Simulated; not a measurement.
Values are calculated unless marked as measured or tabulated.
Lr II, configuration [Xe] 4f14 5d10 5f14 6s1.5 6p6 7s2 6d0.5 (fractional occupations, a model configuration).

Code: a radial shooting solver on a logarithmic mesh with Libxc functionals. Model: Dirac Kohn-Sham, PBE, spin-unpolarised, spherical densities, finite nucleus; open shells fill j = l - 1/2 first; Fermi nuclear charge, rms radius 5.95 fm (estimated from 0.836 A^(1/3) + 0.57 fm).

Energy parts (eV):
total: -1026550.37
kinetic: 1350976.17
electron-nucleus: -2736683.26
Hartree: 375321.49
exchange-correlation: -16164.76

Orbitals (lengths in bohr, moments of r in powers of bohr; r(90%) holds 90 % of the orbital's charge):
orbital,occ.,eigenvalue (eV),<r^2>,r(90%),<1/r>
1s1/2,2,-153261.8,0.0001871,0.0215,152.6
2s1/2,2,-29948.54,0.002700,0.0753,39.72
2p1/2,2,-29051.07,0.001800,0.0643,39.87
2p3/2,4,-22220.94,0.002952,0.0801,26.01
3s1/2,2,-7827.892,0.01760,0.183,14.21
3p1/2,2,-7403.454,0.01557,0.175,14.16
3p3/2,4,-5784.042,0.02157,0.204,10.47
3d3/2,4,-5117.566,0.01594,0.181,10.38
3d5/2,6,-4814.038,0.01750,0.189,9.735
4s1/2,2,-2126.423,0.07984,0.381,6.091
4p1/2,2,-1925.743,0.07835,0.380,5.992
4p3/2,4,-1480.356,0.1035,0.435,4.732
4d3/2,4,-1164.807,0.1000,0.435,4.562
4d5/2,6,-1087.198,0.1075,0.451,4.334
4f5/2,6,-671.4242,0.09571,0.440,4.103
4f7/2,8,-649.4902,0.09912,0.447,4.018
5s1/2,2,-504.7141,0.3217,0.756,2.780
5p1/2,2,-419.9601,0.3402,0.781,2.670
5p3/2,4,-301.7242,0.4500,0.899,2.182
5d3/2,4,-177.9019,0.5356,0.996,1.964
5d5/2,6,-160.5915,0.5799,1.04,1.871
5f5/2,6,-23.1034,1.131,1.53,1.376
5f7/2,8,-20.4171,1.215,1.59,1.332
6s1/2,1.5,-80.0730,1.536,1.67,1.159
6p1/2,2,-54.0300,1.884,1.86,1.036
6p3/2,4,-35.2127,2.776,2.28,0.8239
6d3/2,0.5,-9.3562,7.100,3.82,0.5232
6d5/2,0,-8.3753,8.201,4.12,0.4849
7s1/2,2,-11.8494,11.00,4.53,0.4017
7p1/2,0,-7.4172,16.79,5.65,0.3228
7p3/2,0,-5.7796,23.70,6.67,0.2694

The highest occupied level is 6d3/2 at -9.356 eV. The density falls to 0.001 e/bohr^3 at r = 4.58 bohr.

Timing: the calculation behind this took 0.2 s (wall time) on one thread (processor not recorded).
